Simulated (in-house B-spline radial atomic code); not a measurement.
**Ionising neutral californium with different functionals**

Computed with a radial B-spline atomic code at the basis-set limit: four-component Dirac-Coulomb Hamiltonian, Fermi nucleus of rms radius 5.84348 fm, spin-restricted, spherical fractional occupations for the functionals, and exact exchange of hybrids averaged over the configuration. The ionisation energy is the difference of two self-consistent energies, [Rn] 5f10 7s2 → [Rn] 5f10 7s1, without Breit or QED terms; ε is the level of the shell that loses the electron (mean over j).

```csv
method,rung,ΔSCF (eV),-ε(7s) (eV)
B97-1,global hybrid,6.38,4.36
BHandHLYP,global hybrid,?,?
PBE0,global hybrid,?,?
wB97X,range-separated hybrid,6.39,6.27
```

(1) What does BHandHLYP give?

(2) What does PBE0 give?

(3) Among the functionals, which spreads more, the ΔSCF values or the orbital energies?

(4) How do they compare with the NIST value?

Results:

(1) ΔSCF 6.15 eV, and -ε(7s) = 4.94 eV.

(2) ΔSCF 6.37 eV, and -ε(7s) = 4.51 eV.

(3) The orbital energies: ΔSCF values span about 0.24 eV and the orbital energies 1.91 eV; here energy differences depend much less on the functional than eigenvalues do.

(4) NIST lists 6.282 eV (measured, ground level to ground level). Errors run from -0.13 to +0.11 eV; PBE0 is closest (+0.09 eV), but part of that can be cancellation, since the calculations leave out Breit-QED terms, spin polarisation, the choice among j levels, multiplet and fine-structure energies.

Cost: 4 timed runs behind this took 6.1 to 21 s of wall time each, on one thread (processor not recorded).
